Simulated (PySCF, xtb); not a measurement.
Te(F)(Et) (C2H5FTe), SMILES CC[Te]F. The values are those of a single conformer.

Harmonic wavenumbers (cm⁻¹) from xtb with GFN2-xTB at its own minimum, in rising order: 56, 142, 244, 254, 477, 522, 713, 965, 1006, 1078, 1216, 1227, 1408, 1440, 1486, 1493, 3005, 3008, 3012, 3028, 3041.

What does PBE0-D3(BJ)/def2-SVP in PySCF give at its own minimum? (The exact figures need the calculation; the answer reports its results.)

69, 152, 260, 275, 513, 613, 715, 956, 987, 1075, 1218, 1246, 1386, 1433, 1458, 1478, 3055, 3081, 3147, 3155, 3173. Paired by order, the mean absolute difference is 40 cm⁻¹ and the zero-point energies are 41.2 and 42.1 kcal/mol.
